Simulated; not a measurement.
An input meant for Li6H5⁺ (charge 1, singlet; atoms displaced at random, 0.08 Å in each coordinate).

```yaml
crystal:
  periodic: [false, false, false]
  atoms:
    - {symbol: Li, position_ang: [-0.513535, 0.232418, -1.074834]}
    - {symbol: Li, position_ang: [1.164334, -0.460070, 0.922980]}
    - {symbol: Li, position_ang: [1.432667, -0.029931, -2.416556]}
    - {symbol: Li, position_ang: [0.277146, 2.039068, 0.502909]}
    - {symbol: Li, position_ang: [-1.367279, 0.325452, 1.664060]}
    - {symbol: Li, position_ang: [-0.488950, -2.607212, -0.657039]}
    - {symbol: H, position_ang: [-1.294409, 1.465568, 0.112629]}
    - {symbol: H, position_ang: [0.949636, 0.599358, -0.621246]}
    - {symbol: H, position_ang: [0.423304, 0.775336, 1.934983]}
    - {symbol: H, position_ang: [0.084580, -1.233699, -2.093351]}
    - {symbol: H, position_ang: [-0.432902, -1.336404, 0.526395]}
basis:
  gaussian: {orbitals: def2-SVPD}
total_charge: 1
hamiltonian: {xc: {name: wB97X-V}}
scf: {lower_state_search: full}
relax: {f_tol: 0.001, max_steps: 2}
output: {forces: true}
```

```sh
$ dft run in.yaml --threads 4 --pin off --events-out ev --progress --plain --max-ram 3916MiB
```

Shortened log:

```
Functional definition: wB97X-V
1528 factors; integrals over basis functions are off by at most 4.6e-4 eV
695 factors; integrals over basis functions are off by at most 3.7e-7 eV
mean field evaluation 1: about -1302.3425 eV, gradient 2.4e1 eV
mean field evaluation 2: about -1302.3331 eV, gradient 2.4e1 eV
mean field evaluation 4: about -1305.1822 eV, gradient 8.5e-1 eV
mean field evaluation 8: about -1305.1915 eV, gradient 5.2e-3 eV
mean field -1305.19151968 eV, -47.9649036577 hartree, gradient 3.9e-5 eV, S^2 0.000000; 0 other end points of the search recorded, 0 dependent functions left out
reference -1305.19151518 eV, -47.9649034922 hartree; 11, 11 occupied and 101, 101 virtual orbitals, 1528 factors
relax step   1: F+E_penalty+E_count = -1305.19151968 eV  Δ(F+E_penalty+E_count) = +0.000e0 eV  max|allowed force component| = 1.408e0 eV/Å  Δτ_max = 0.0000 Å  (21 SCF iters, accepted)
1528 factors; integrals over basis functions are off by at most 4.4e-4 eV
695 factors; integrals over basis functions are off by at most 3.7e-7 eV
mean field evaluation 16: about -1305.6813 eV, gradient 1.4e-1 eV
mean field -1305.68148470 eV, -47.9829095400 hartree, gradient 1.6e-5 eV, S^2 0.000000; 0 other end points of the search recorded, 0 dependent functions left out
reference -1305.68148020 eV, -47.9829093745 hartree; 11, 11 occupied and 101, 101 virtual orbitals, 1528 factors
relax step   2: F+E_penalty+E_count = -1305.68148470 eV  Δ(F+E_penalty+E_count) = -4.900e-1 eV  max|allowed force component| = 5.920e-1 eV/Å  Δτ_max = 0.1949 Å  (23 SCF iters, accepted)
Error: geometry relaxation did not converge after 2 steps: max|allowed force component| = 5.92e-1 eV/Å (threshold 1.0e-3). Raise `relax.max_steps` over both its present limit and 2, loosen `relax.f_tol`, or start from a geometry closer to equilibrium. Where this run's directory can be resumed (`checkpoint.write`), a resume goes on for up to `relax.max_steps` more
```

In this input the relaxation is allowed too few steps for its threshold. The SCF steps converged, but the relaxation ran out of steps.

The run behind this (11 atoms in its input) lasted 11 s of wall time on 4 threads of Arm Neoverse V2. The host was shared, so the time is rough. The program was a development build.
